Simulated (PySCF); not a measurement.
PySCF input file for aminosilylcyclopropane (C3H9NSi), SMILES C1CC1[SiH2]N, M06-2X/def2-TZVP. The structure is a stationary point at B3LYP-D3(BJ)/def2-SVP. The values are those of a single conformer.

```python
import numpy as np
from pyscf import gto, scf, dft, lo
from pyscf.data import radii
from pyscf.prop.polarizability import rks as pol

mol = gto.M(
    atom='''
    N     2.29749456    0.31044856    0.16643982
    Si    0.84285828   -0.26515662   -0.58925903
    C    -0.76646074    0.51457081   -0.03203981
    C    -1.48430748   -0.00883586    1.20008489
    C    -2.06423943   -0.26426880   -0.15796384
    H     2.74024371    1.15402409   -0.18452216
    H     2.40967791    0.24314868    1.17383894
    H     0.69731102   -1.72558649   -0.29979358
    H     1.02955763   -0.03916206   -2.05319635
    H    -0.85723269    1.59556821   -0.19605748
    H    -1.04422588   -0.85499584    1.73908345
    H    -1.98318289    0.71686412    1.84903603
    H    -2.96350403    0.28512103   -0.45078377
    H    -2.02107665   -1.28472609   -0.55354467
    ''',
    basis='def2-TZVP',
    charge=0,
    spin=0,
    max_memory=1600,
    verbose=4,
)
mf = dft.RKS(mol, xc='m06-2x').density_fit(auxbasis='def2-universal-jkfit')
mf.grids.level = 4
mf.conv_tol = 1e-10
mf.max_cycle = 100
mf.kernel()
mf.analyze()

# [left out here: the lines that compute and print the populations, bond orders, multipoles, ESP charges and polarizability]
```

It prints:

```
[...]
MO #167 energy= 3.17231356105221   occ= 0
MO #168 energy= 3.22370364300498   occ= 0
MO #169 energy= 3.28870193290451   occ= 0
MO #170 energy= 3.30318365996743   occ= 0
MO #171 energy= 3.32381222564458   occ= 0
MO #172 energy= 3.39618054421785   occ= 0
MO #173 energy= 3.44559488068882   occ= 0
MO #174 energy= 3.53522653867976   occ= 0
MO #175 energy= 3.54526222571364   occ= 0
MO #176 energy= 3.62596926111549   occ= 0
MO #177 energy= 3.65337818270647   occ= 0
MO #178 energy= 3.75217116003842   occ= 0
MO #179 energy= 3.79859590785627   occ= 0
MO #180 energy= 3.83350290265178   occ= 0
MO #181 energy= 3.9071204248624    occ= 0
MO #182 energy= 3.95562996479522   occ= 0
MO #183 energy= 3.99405799514819   occ= 0
MO #184 energy= 4.05273456804087   occ= 0
MO #185 energy= 4.08276177837092   occ= 0
MO #186 energy= 4.11028288881801   occ= 0
MO #187 energy= 4.11685606738822   occ= 0
MO #188 energy= 4.13971917670988   occ= 0
MO #189 energy= 4.1629770894855    occ= 0
MO #190 energy= 4.18622452028037   occ= 0
MO #191 energy= 4.29035994179242   occ= 0
MO #192 energy= 4.32109360650238   occ= 0
MO #193 energy= 4.35646293297354   occ= 0
MO #194 energy= 4.38390248317556   occ= 0
MO #195 energy= 4.4259196994504    occ= 0
MO #196 energy= 4.46873824760984   occ= 0
MO #197 energy= 4.51066808552278   occ= 0
MO #198 energy= 4.70356968039727   occ= 0
MO #199 energy= 4.72150471386589   occ= 0
MO #200 energy= 4.73811170672649   occ= 0
MO #201 energy= 4.74638965860235   occ= 0
MO #202 energy= 4.83142572744456   occ= 0
MO #203 energy= 4.87532407051049   occ= 0
MO #204 energy= 4.98808346293706   occ= 0
MO #205 energy= 5.03715372421838   occ= 0
MO #206 energy= 5.29663366486317   occ= 0
MO #207 energy= 5.63904752165264   occ= 0
MO #208 energy= 6.34541616230129   occ= 0
MO #209 energy= 6.4884409082699    occ= 0
MO #210 energy= 6.81312205422367   occ= 0
MO #211 energy= 11.584903473712    occ= 0
MO #212 energy= 22.4527179802085   occ= 0
MO #213 energy= 22.4911780240028   occ= 0
MO #214 energy= 22.5046680362756   occ= 0
MO #215 energy= 31.8604506082623   occ= 0
 ** Mulliken pop on meta-lowdin orthogonal AOs  **
 ** Mulliken pop  **
pop of  0 N 1s            1.99997
pop of  0 N 2s            1.33354
pop of  0 N 3s            0.00177
pop of  0 N 4s            0.00187
pop of  0 N 5s            0.00011
pop of  0 N 2px           1.55711
pop of  0 N 2py           1.50678
pop of  0 N 2pz           1.30260
pop of  0 N 3px           0.01609
pop of  0 N 3py           0.01362
pop of  0 N 3pz           0.00319
pop of  0 N 4px           0.00120
pop of  0 N 4py           0.00076
pop of  0 N 4pz           0.00069
pop of  0 N 3dxy          0.00188
pop of  0 N 3dyz          0.00052
pop of  0 N 3dz^2         0.00160
pop of  0 N 3dxz          0.00085
pop of  0 N 3dx2-y2       0.00152
pop of  0 N 4dxy          0.00029
pop of  0 N 4dyz          0.00004
pop of  0 N 4dz^2         0.00011
pop of  0 N 4dxz          0.00026
pop of  0 N 4dx2-y2       0.00007
pop of  0 N 4f-3          0.00028
pop of  0 N 4f-2          0.00030
pop of  0 N 4f-1          0.00007
pop of  0 N 4f+0          0.00069
pop of  0 N 4f+1          0.00011
pop of  0 N 4f+2          0.00012
pop of  0 N 4f+3          0.00042
pop of  1 Si 1s           1.99999
pop of  1 Si 2s           1.99969
pop of  1 Si 3s           0.99333
pop of  1 Si 4s           0.00309
pop of  1 Si 5s           0.00025
pop of  1 Si 2px          1.99993
pop of  1 Si 2py          1.99993
pop of  1 Si 2pz          1.99993
pop of  1 Si 3px          0.60431
pop of  1 Si 3py          0.77311
pop of  1 Si 3pz          0.75765
pop of  1 Si 4px          0.00929
pop of  1 Si 4py          0.00815
pop of  1 Si 4pz          0.00731
pop of  1 Si 5px          0.00143
pop of  1 Si 5py          0.00065
pop of  1 Si 5pz          0.00069
pop of  1 Si 6px          0.00011
pop of  1 Si 6py          0.00004
pop of  1 Si 6pz          0.00004
pop of  1 Si 3dxy         0.00738
pop of  1 Si 3dyz         0.00683
pop of  1 Si 3dz^2        0.01103
pop of  1 Si 3dxz         0.00584
pop of  1 Si 3dx2-y2      0.01386
pop of  1 Si 4dxy         0.00108
pop of  1 Si 4dyz         0.00033
pop of  1 Si 4dz^2        0.00278
pop of  1 Si 4dxz         0.00121
pop of  1 Si 4dx2-y2      0.00277
pop of  1 Si 4f-3         0.00085
pop of  1 Si 4f-2         0.00017
pop of  1 Si 4f-1         0.00022
pop of  1 Si 4f+0         0.00073
pop of  1 Si 4f+1         0.00040
pop of  1 Si 4f+2         0.00030
pop of  1 Si 4f+3         0.00079
pop of  2 C 1s            1.99995
pop of  2 C 2s            1.04236
pop of  2 C 3s            0.00196
pop of  2 C 4s            0.00273
pop of  2 C 5s            0.00032
pop of  2 C 2px           1.10662
pop of  2 C 2py           1.10516
pop of  2 C 2pz           1.10497
pop of  2 C 3px           0.00211
pop of  2 C 3py           0.00206
pop of  2 C 3pz           0.00279
pop of  2 C 4px           0.00181
pop of  2 C 4py           0.00042
pop of  2 C 4pz           0.00033
pop of  2 C 3dxy          0.00221
pop of  2 C 3dyz          0.00088
pop of  2 C 3dz^2         0.00124
pop of  2 C 3dxz          0.00160
pop of  2 C 3dx2-y2       0.00047
pop of  2 C 4dxy          0.00030
pop of  2 C 4dyz          0.00011
pop of  2 C 4dz^2         0.00028
pop of  2 C 4dxz          0.00039
pop of  2 C 4dx2-y2       0.00050
pop of  2 C 4f-3          0.00094
pop of  2 C 4f-2          0.00036
pop of  2 C 4f-1          0.00019
pop of  2 C 4f+0          0.00045
pop of  2 C 4f+1          0.00015
pop of  2 C 4f+2          0.00030
pop of  2 C 4f+3          0.00008
pop of  3 C 1s            1.99995
pop of  3 C 2s            0.98818
pop of  3 C 3s            0.00227
pop of  3 C 4s            0.00080
pop of  3 C 5s            0.00008
pop of  3 C 2px           1.12245
pop of  3 C 2py           1.12883
pop of  3 C 2pz           0.96473
pop of  3 C 3px           0.00235
pop of  3 C 3py           0.00217
pop of  3 C 3pz           0.00423
pop of  3 C 4px           0.00060
pop of  3 C 4py           0.00032
pop of  3 C 4pz           0.00021
pop of  3 C 3dxy          0.00139
pop of  3 C 3dyz          0.00062
pop of  3 C 3dz^2         0.00361
pop of  3 C 3dxz          0.00081
pop of  3 C 3dx2-y2       0.00061
pop of  3 C 4dxy          0.00014
pop of  3 C 4dyz          0.00047
pop of  3 C 4dz^2         0.00012
pop of  3 C 4dxz          0.00032
pop of  3 C 4dx2-y2       0.00006
pop of  3 C 4f-3          0.00006
pop of  3 C 4f-2          0.00067
pop of  3 C 4f-1          0.00020
pop of  3 C 4f+0          0.00061
pop of  3 C 4f+1          0.00010
pop of  3 C 4f+2          0.00020
pop of  3 C 4f+3          0.00018
pop of  4 C 1s            1.99995
pop of  4 C 2s            0.98729
pop of  4 C 3s            0.00226
pop of  4 C 4s            0.00082
pop of  4 C 5s            0.00008
pop of  4 C 2px           1.03451
pop of  4 C 2py           1.10497
pop of  4 C 2pz           1.07370
pop of  4 C 3px           0.00312
pop of  4 C 3py           0.00257
pop of  4 C 3pz           0.00293
pop of  4 C 4px           0.00032
pop of  4 C 4py           0.00032
pop of  4 C 4pz           0.00040
pop of  4 C 3dxy          0.00202
pop of  4 C 3dyz          0.00082
pop of  4 C 3dz^2         0.00118
pop of  4 C 3dxz          0.00206
pop of  4 C 3dx2-y2       0.00098
pop of  4 C 4dxy          0.00029
pop of  4 C 4dyz          0.00017
pop of  4 C 4dz^2         0.00022
pop of  4 C 4dxz          0.00010
pop of  4 C 4dx2-y2       0.00031
pop of  4 C 4f-3          0.00069
pop of  4 C 4f-2          0.00035
pop of  4 C 4f-1          0.00005
pop of  4 C 4f+0          0.00040
pop of  4 C 4f+1          0.00013
pop of  4 C 4f+2          0.00040
pop of  4 C 4f+3          0.00002
pop of  5 H 1s            0.75493
pop of  5 H 2s            0.00498
pop of  5 H 3s            0.00357
pop of  5 H 2px           0.00114
pop of  5 H 2py           0.00105
pop of  5 H 2pz           0.00030
pop of  6 H 1s            0.75762
pop of  6 H 2s            0.00494
pop of  6 H 3s            0.00356
pop of  6 H 2px           0.00094
pop of  6 H 2py           0.00078
pop of  6 H 2pz           0.00068
pop of  7 H 1s            1.12124
pop of  7 H 2s            0.00242
pop of  7 H 3s            0.00098
pop of  7 H 2px           0.00010
pop of  7 H 2py           0.00404
pop of  7 H 2pz           0.00033
pop of  8 H 1s            1.11213
pop of  8 H 2s            0.00282
pop of  8 H 3s            0.00068
pop of  8 H 2px           0.00014
pop of  8 H 2py           0.00022
pop of  8 H 2pz           0.00404
pop of  9 H 1s            0.87496
pop of  9 H 2s            0.00405
pop of  9 H 3s            0.00236
pop of  9 H 2px           0.00016
pop of  9 H 2py           0.00059
pop of  9 H 2pz           0.00015
pop of  10 H 1s           0.88092
pop of  10 H 2s           0.00409
pop of  10 H 3s           0.00242
pop of  10 H 2px          0.00020
pop of  10 H 2py          0.00046
pop of  10 H 2pz          0.00032
pop of  11 H 1s           0.87317
pop of  11 H 2s           0.00436
pop of  11 H 3s           0.00249
pop of  11 H 2px          0.00025
pop of  11 H 2py          0.00035
pop of  11 H 2pz          0.00036
pop of  12 H 1s           0.87235
pop of  12 H 2s           0.00440
pop of  12 H 3s           0.00249
pop of  12 H 2px          0.00052
pop of  12 H 2py          0.00025
pop of  12 H 2pz          0.00019
pop of  13 H 1s           0.87817
pop of  13 H 2s           0.00413
pop of  13 H 3s           0.00245
pop of  13 H 2px          0.00014
pop of  13 H 2py          0.00062
pop of  13 H 2pz          0.00022
 [note: PySCF takes these on meta-Lowdin orbitals]
 ** Mulliken atomic charges  **
charge of    0N =     -0.74844
charge of    1Si =      0.78451
charge of    2C =     -0.38405
charge of    3C =     -0.22733
charge of    4C =     -0.22343
charge of    5H =      0.23402
charge of    6H =      0.23147
charge of    7H =     -0.12911
charge of    8H =     -0.12005
charge of    9H =      0.11774
charge of   10H =      0.11158
charge of   11H =      0.11903
charge of   12H =      0.11979
charge of   13H =      0.11427
Dipole moment(X, Y, Z, Debye): -0.21399,  1.24507,  0.88444
Mulliken charges [-0.6988  0.3988 -0.2866 -0.2653 -0.2596  0.2507  0.2501 -0.0404 -0.0326
  0.134   0.1379  0.1357  0.1362  0.1399] spin [0. 0. 0. 0. 0. 0. 0. 0. 0. 0. 0. 0. 0. 0.]
lowdin charges [-0.2915  0.2077 -0.3475 -0.246  -0.242   0.1575  0.1566 -0.03   -0.0338
  0.1455  0.1304  0.1305  0.131   0.1317] spin [0. 0. 0. 0. 0. 0. 0. 0. 0. 0. 0. 0. 0. 0.]
meta_lowdin charges [-0.7484  0.7845 -0.384  -0.2273 -0.2234  0.234   0.2315 -0.1291 -0.12
  0.1177  0.1116  0.119   0.1198  0.1143] spin [0. 0. 0. 0. 0. 0. 0. 0. 0. 0. 0. 0. 0. 0.]
IAO charges [-0.8705  0.9574 -0.4698 -0.2828 -0.2792  0.2664  0.2637 -0.1606 -0.1502
  0.1469  0.1397  0.1479  0.1487  0.1425] spin [0. 0. 0. 0. 0. 0. 0. 0. 0. 0. 0. 0. 0. 0.]
bond order N1-Si2: Mayer 1.107, Wiberg (Lowdin) 1.520
bond order Si2-C3: Mayer 0.949, Wiberg (Lowdin) 1.094
bond order Si2-C4: Mayer 0.030, Wiberg (Lowdin) 0.154
bond order C3-C4: Mayer 0.911, Wiberg (Lowdin) 1.235
bond order Si2-C5: Mayer 0.030, Wiberg (Lowdin) 0.154
bond order C3-C5: Mayer 0.896, Wiberg (Lowdin) 1.232
bond order C4-C5: Mayer 0.923, Wiberg (Lowdin) 1.296
bond order N1-H6: Mayer 0.912, Wiberg (Lowdin) 0.959
bond order N1-H7: Mayer 0.912, Wiberg (Lowdin) 0.960
bond order Si2-H8: Mayer 0.958, Wiberg (Lowdin) 0.908
bond order Si2-H9: Mayer 0.980, Wiberg (Lowdin) 0.918
bond order C3-H10: Mayer 0.946, Wiberg (Lowdin) 0.824
bond order C4-H11: Mayer 0.966, Wiberg (Lowdin) 0.873
bond order C4-H12: Mayer 0.969, Wiberg (Lowdin) 0.876
bond order C5-H13: Mayer 0.969, Wiberg (Lowdin) 0.875
bond order C5-H14: Mayer 0.967, Wiberg (Lowdin) 0.872
dipole / D [-0.214   1.2451  0.8844] traceless quadrupole (Buckingham) / D A [[-0.9424  3.671   2.9615]
 [ 3.671   1.0589 -0.5654]
 [ 2.9615 -0.5654 -0.1165]]
ESP charges [-1.057   0.5655 -0.3238 -0.3099 -0.3792  0.3989  0.4073 -0.0672 -0.0952
  0.1851  0.1707  0.1584  0.1883  0.1581]
Isotropic polarizability 66.9673399065
Polarizability anisotropy 14.9040935717
```

The run converged. The polarizability values are in bohr³. The printed anisotropy uses only the diagonal elements of the tensor in this frame; the off-diagonal elements (xy 2.15, xz -3.00, yz 0.42) are left out, so the rotation-invariant anisotropy is larger.
